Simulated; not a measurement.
All-electron atom: Hs3+ in [Rn] 5f14 6d4 7s1.

All-electron calculation, scalar-relativistic Kohn-Sham, BLYP, spin-polarised, spherical densities, point nucleus; open shells are filled with parallel spins first (spin-orbit coupling, left out, can overturn this in heavy ions). Program: a radial shooting solver on a logarithmic mesh with Libxc functionals.

Energy parts (eV):
total: -1159875.46
kinetic: 1509589.09
electron-nucleus: -3066184.34
Hartree: 414092.15
exchange-correlation: -17372.36

Orbitals (lengths in bohr, moments of r in powers of bohr; r(max) is where P^2 peaks; r(90%) holds 90 % of the orbital's charge):
[
 {"orbital": "1s up", "occ.": "1", "eigenvalue (eV)": "-175206.7", "r(90%)": "0.0198", "r(max)": "0.005744", "<1/r>": "173.9"},
 {"orbital": "1s down", "occ.": "1", "eigenvalue (eV)": "-175206.6", "r(90%)": "0.0198", "r(max)": "0.005744", "<1/r>": "173.9"},
 {"orbital": "2s up", "occ.": "1", "eigenvalue (eV)": "-35064.80", "r(90%)": "0.0693", "r(max)": "0.03662", "<1/r>": "40.93"},
 {"orbital": "2s down", "occ.": "1", "eigenvalue (eV)": "-35064.66", "r(90%)": "0.0693", "r(max)": "0.03662", "<1/r>": "40.93"},
 {"orbital": "2p up", "occ.": "3", "eigenvalue (eV)": "-26857.15", "r(90%)": "0.0717", "r(max)": "0.03347", "<1/r>": "29.84"},
 {"orbital": "2p down", "occ.": "3", "eigenvalue (eV)": "-26857.02", "r(90%)": "0.0717", "r(max)": "0.03347", "<1/r>": "29.84"},
 {"orbital": "3s up", "occ.": "1", "eigenvalue (eV)": "-9314.110", "r(90%)": "0.169", "r(max)": "0.1055", "<1/r>": "14.66"},
 {"orbital": "3s down", "occ.": "1", "eigenvalue (eV)": "-9314.054", "r(90%)": "0.169", "r(max)": "0.1055", "<1/r>": "14.66"},
 {"orbital": "3p up", "occ.": "3", "eigenvalue (eV)": "-7116.204", "r(90%)": "0.185", "r(max)": "0.1133", "<1/r>": "11.65"},
 {"orbital": "3p down", "occ.": "3", "eigenvalue (eV)": "-7116.147", "r(90%)": "0.185", "r(max)": "0.1133", "<1/r>": "11.65"},
 {"orbital": "3d up", "occ.": "5", "eigenvalue (eV)": "-5709.939", "r(90%)": "0.175", "r(max)": "0.09360", "<1/r>": "10.55"},
 {"orbital": "3d down", "occ.": "5", "eigenvalue (eV)": "-5709.842", "r(90%)": "0.175", "r(max)": "0.09360", "<1/r>": "10.55"},
 {"orbital": "4s up", "occ.": "1", "eigenvalue (eV)": "-2621.893", "r(90%)": "0.349", "r(max)": "0.2340", "<1/r>": "6.403"},
 {"orbital": "4s down", "occ.": "1", "eigenvalue (eV)": "-2621.772", "r(90%)": "0.349", "r(max)": "0.2340", "<1/r>": "6.402"},
 {"orbital": "4p up", "occ.": "3", "eigenvalue (eV)": "-1911.380", "r(90%)": "0.392", "r(max)": "0.2598", "<1/r>": "5.267"},
 {"orbital": "4p down", "occ.": "3", "eigenvalue (eV)": "-1911.269", "r(90%)": "0.392", "r(max)": "0.2598", "<1/r>": "5.267"},
 {"orbital": "4d up", "occ.": "5", "eigenvalue (eV)": "-1375.759", "r(90%)": "0.413", "r(max)": "0.2624", "<1/r>": "4.726"},
 {"orbital": "4d down", "occ.": "5", "eigenvalue (eV)": "-1375.628", "r(90%)": "0.413", "r(max)": "0.2624", "<1/r>": "4.726"},
 {"orbital": "4f up", "occ.": "7", "eigenvalue (eV)": "-863.1200", "r(90%)": "0.408", "r(max)": "0.2219", "<1/r>": "4.376"},
 {"orbital": "4f down", "occ.": "7", "eigenvalue (eV)": "-862.9952", "r(90%)": "0.408", "r(max)": "0.2219", "<1/r>": "4.376"},
 {"orbital": "5s up", "occ.": "1", "eigenvalue (eV)": "-674.0654", "r(90%)": "0.683", "r(max)": "0.4691", "<1/r>": "3.009"},
 {"orbital": "5s down", "occ.": "1", "eigenvalue (eV)": "-673.7841", "r(90%)": "0.683", "r(max)": "0.4691", "<1/r>": "3.009"},
 {"orbital": "5p up", "occ.": "3", "eigenvalue (eV)": "-440.8960", "r(90%)": "0.793", "r(max)": "0.5347", "<1/r>": "2.478"},
 {"orbital": "5p down", "occ.": "3", "eigenvalue (eV)": "-440.6431", "r(90%)": "0.793", "r(max)": "0.5347", "<1/r>": "2.478"},
 {"orbital": "5d up", "occ.": "5", "eigenvalue (eV)": "-249.7197", "r(90%)": "0.920", "r(max)": "0.5903", "<1/r>": "2.104"},
 {"orbital": "5d down", "occ.": "5", "eigenvalue (eV)": "-249.4580", "r(90%)": "0.919", "r(max)": "0.5904", "<1/r>": "2.104"},
 {"orbital": "6s up", "occ.": "1", "eigenvalue (eV)": "-137.5778", "r(90%)": "1.44", "r(max)": "0.9501", "<1/r>": "1.326"},
 {"orbital": "6s down", "occ.": "1", "eigenvalue (eV)": "-136.4607", "r(90%)": "1.43", "r(max)": "0.9477", "<1/r>": "1.334"},
 {"orbital": "6p up", "occ.": "3", "eigenvalue (eV)": "-79.0218", "r(90%)": "1.83", "r(max)": "1.160", "<1/r>": "1.015"},
 {"orbital": "6p down", "occ.": "3", "eigenvalue (eV)": "-76.9538", "r(90%)": "1.82", "r(max)": "1.153", "<1/r>": "1.026"},
 {"orbital": "5f up", "occ.": "7", "eigenvalue (eV)": "-74.5825", "r(90%)": "1.23", "r(max)": "0.6698", "<1/r>": "1.626"},
 {"orbital": "5f down", "occ.": "7", "eigenvalue (eV)": "-74.0155", "r(90%)": "1.22", "r(max)": "0.6693", "<1/r>": "1.634"},
 {"orbital": "6d up", "occ.": "4", "eigenvalue (eV)": "-34.9612", "r(90%)": "2.66", "r(max)": "1.540", "<1/r>": "0.7018"},
 {"orbital": "7s up", "occ.": "1", "eigenvalue (eV)": "-34.4976", "r(90%)": "3.31", "r(max)": "2.153", "<1/r>": "0.5422"},
 {"orbital": "6d down", "occ.": "0", "eigenvalue (eV)": "-32.2121", "r(90%)": "2.70", "r(max)": "1.527", "<1/r>": "0.7008"},
 {"orbital": "7s down", "occ.": "0", "eigenvalue (eV)": "-32.1259", "r(90%)": "3.40", "r(max)": "2.178", "<1/r>": "0.5277"}
]

The highest occupied level is 7s up at -34.498 eV. The density falls to 0.001 e/bohr^3 at r = 3.74 bohr. Summed over all electrons, <r^2> = 54.95 bohr^2, which gives a Langevin (diamagnetic) susceptibility term of -43.5 x 10^-6 cm^3/mol. For comparison, the ionisation energy in NIST's Atomic Spectra Database is 37.7 eV (semi-empirical). In exact Kohn-Sham theory the highest level is minus the ionisation energy, but local and semilocal functionals leave it too shallow, through self-interaction and a potential that decays too fast; potentials with the right tail come closer. Spin moment in Bohr magnetons: 5.

Time and hardware: the run behind this took 0.53 s on one thread (processor not recorded).
